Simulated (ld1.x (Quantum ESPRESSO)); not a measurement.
**Cutoff test, praseodymium, PAW**

| Item | Value |
| --- | --- |
| Element | praseodymium (Pr) |
| Generator | ld1.x (Quantum ESPRESSO) 7.5 |
| Type | PAW |
| Functional | PBE |
| Relativity | scalar-relativistic |
| Frozen core | [Kr] 4d10 |
| Valence charge | 13 |
| Reference configuration | 4f3 5s2 5p6 5d0 6s0 6p0 (charge +2) |
| Partial waves | 5s (bound): rcut 1.90, rcutus 2.05 bohr; 6s (bound, empty): rcut 1.90, rcutus 2.05 bohr; 5p (bound): rcut 2.65, rcutus 3.00 bohr; 6p (bound, empty): rcut 2.65, rcutus 3.00 bohr; 5d (bound, empty): rcut 3.40, rcutus 4.05 bohr; 5d channel at 0.05 Ry: rcut 3.40, rcutus 4.05 bohr; 4f (bound): rcut 1.30, rcutus 1.85 bohr; 4f channel at 0.15 Ry: rcut 1.30, rcutus 1.85 bohr |
| Local potential | all-electron potential smoothed inside 3.40 bohr (lloc = -2) |
| Core correction | Bessel-smoothed model core inside 1.00 bohr |
| Augmentation charge | BESSEL, radius 0.95 bohr |

The pseudo-atom Hamiltonian at the reference potential is diagonalised in spherical Bessel functions j_l(qr) that vanish at 20 bohr, with q² up to the cutoff. All-electron valence levels (Ry): 5s -3.8049, 6s -0.9694, 5p -2.5094, 6p -0.6999, 5d -0.9926, 4f -1.0172.

Task: How do the lowest levels (Ry) of each channel move with the cutoff, and are there ghosts?

Result:

| cutoff (Ry) | s #1 | s #2 | s #3 | p #1 | p #2 | p #3 | d #1 | d #2 | f #1 | Σ f·Δε (mRy) |
| --- | --- | --- | --- | --- | --- | --- | --- | --- | --- | --- |
| 8 | -3.7865 | -0.9660 | -0.4073 | -2.5077 | -0.6514 | -0.3052 | -0.9924 | -0.3788 | -0.3374 | 2086.6 |
| 12 | -3.8040 | -0.9690 | -0.4081 | -2.5091 | -0.6885 | -0.3185 | -0.9925 | -0.3789 | -0.5342 | 1452.6 |
| 18 | -3.8048 | -0.9693 | -0.4081 | -2.5094 | -0.6993 | -0.3226 | -0.9926 | -0.3789 | -0.8618 | 466.5 |
| 25 | -3.8048 | -0.9694 | -0.4081 | -2.5094 | -0.6998 | -0.3229 | -0.9926 | -0.3789 | -0.9842 | 99.0 |
| 40 | -3.8049 | -0.9694 | -0.4082 | -2.5094 | -0.6999 | -0.3229 | -0.9926 | -0.3789 | -1.0163 | 2.6 |
| 50 | -3.8049 | -0.9694 | -0.4082 | -2.5094 | -0.6999 | -0.3229 | -0.9926 | -0.3789 | -1.0167 | 1.6 |
| 60 | -3.8049 | -0.9694 | -0.4082 | -2.5094 | -0.6999 | -0.3229 | -0.9926 | -0.3789 | -1.0170 | 0.5 |
| 80 | -3.8049 | -0.9694 | -0.4082 | -2.5094 | -0.6999 | -0.3229 | -0.9926 | -0.3789 | -1.0171 | 0.2 |
| 400 | -3.8049 | -0.9694 | -0.4082 | -2.5094 | -0.6999 | -0.3229 | -0.9926 | -0.3789 | -1.0172 | 0.0 |

Result: no extra level below or beside the all-electron valence levels (s, p, d, f tested); 10 mRy is reached at 35 Ry and 1 mRy at 60 Ry.

Test run stopped at test 1 of 7 (negative rho).

Time and hardware: the run behind this took 2.1 s on one thread (processor not recorded).
